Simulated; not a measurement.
All-electron atom: Mt in [Rn] 5f14 6d7 7s2 (a chosen configuration; the ground configuration is not known).

Calculated with a radial shooting solver on a logarithmic mesh with Libxc functionals: Dirac Kohn-Sham, BLYP, spin-unpolarised, spherical densities, finite nucleus; open shells fill j = l - 1/2 first; Fermi nuclear charge, rms radius 6.02 fm (estimated from 0.836 A^(1/3) + 0.57 fm).

Energy parts (eV):
part                       energy
total                 -1195996.64
kinetic                1657133.94
electron-nucleus      -3265839.59
Hartree                 430852.11
exchange-correlation    -18143.10

Orbitals (lengths in bohr, moments of r in powers of bohr; <r^-3> diverges for s and p1/2):
| orbital | occ. | eigenvalue (eV) | <r^-3> |
|---|---|---|---|
| 1s1/2 | 2 | -177793.6 | - |
| 2s1/2 | 2 | -35638.87 | - |
| 2p1/2 | 2 | -34686.57 | - |
| 2p3/2 | 4 | -25388.69 | 66690 |
| 3s1/2 | 2 | -9466.875 | - |
| 3p1/2 | 2 | -9002.766 | - |
| 3p3/2 | 4 | -6769.343 | 17890 |
| 3d3/2 | 4 | -6038.596 | 3235 |
| 3d5/2 | 6 | -5643.720 | 2204 |
| 4s1/2 | 2 | -2654.181 | - |
| 4p1/2 | 2 | -2428.955 | - |
| 4p3/2 | 4 | -1799.955 | 5171 |
| 4d3/2 | 4 | -1447.709 | 909.9 |
| 4d5/2 | 6 | -1343.164 | 598.5 |
| 4f5/2 | 6 | -879.9968 | 161.2 |
| 4f7/2 | 8 | -849.6045 | 146.8 |
| 5s1/2 | 2 | -663.3064 | - |
| 5p1/2 | 2 | -564.3363 | - |
| 5p3/2 | 4 | -388.4800 | 1437 |
| 5d3/2 | 4 | -243.9878 | 225.4 |
| 5d5/2 | 6 | -218.7155 | 145.0 |
| 5f5/2 | 6 | -51.2254 | 27.10 |
| 5f7/2 | 8 | -46.3127 | 24.12 |
| 6s1/2 | 2 | -110.4025 | - |
| 6p1/2 | 2 | -76.5710 | - |
| 6p3/2 | 4 | -43.1860 | 251.5 |
| 6d3/2 | 4 | -6.9073 | 20.73 |
| 6d5/2 | 3 | -4.7366 | 11.76 |
| 7s1/2 | 2 | -7.8782 | - |

The highest occupied level is 6d5/2 at -4.737 eV. The electron density at the nucleus is 2.675e+07 e/bohr^3.

Timing: the run behind this took 0.17 s of wall time on one thread of Intel Xeon 6975P-C. The host was shared with other jobs, which can slow a run.
